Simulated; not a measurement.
Polarisability of neutral francium, [Rn] 7s1, at imaginary frequency. All-electron calculation, scalar-relativistic Kohn-Sham, LDA (Slater exchange, VWN5 correlation), spin-unpolarised, spherical densities, finite nucleus; Fermi nuclear charge, rms radius 5.6951 fm. Program: a radial shooting solver on a logarithmic mesh with Libxc functionals. Response by self-consistent Sternheimer equations with the Hartree and adiabatic LDA kernel, the relativistic mass of each level held fixed and spin-orbit coupling left out.

w (hartree),alpha1(iw) (bohr^3),alpha2(iw) (bohr^5)
0.00266,288.3,9849
0.0143,275.8,9501
0.0360,223.2,7955
0.0697,142.3,5283
0.118,80.77,2954
0.186,47.54,1563
0.280,30.48,834.3
0.413,20.59,455.5
0.605,13.80,250.9
0.892,8.762,135.2
1.35,5.162,68.40
2.12,2.794,31.11
3.59,1.330,12.02
6.94,0.4867,3.536
17.5,0.1110,0.5995

Static values: alpha1 = 288.8 bohr^3 (42.79 angstrom^3; uncoupled 368.1), alpha2 = 9862 bohr^5, alpha3 = 358300 bohr^7. C6 = 4608, C8 = 797200, triple-dipole C9 = 930200 atomic units. One-pole (London) frequency 4 C6 / (3 alpha1^2) = 0.074 hartree, against 0.086 for minus the highest occupied eigenvalue. Recommended static value: 317.8 bohr^3 (Schwerdtfeger and Nagle, 2023 table).

Beside tabulated values, note that spin-unpolarised runs miss the spin-polarisation part of the exchange energy of open shells.

The calculation behind this took 0.86 s of wall time on one thread (processor not recorded).
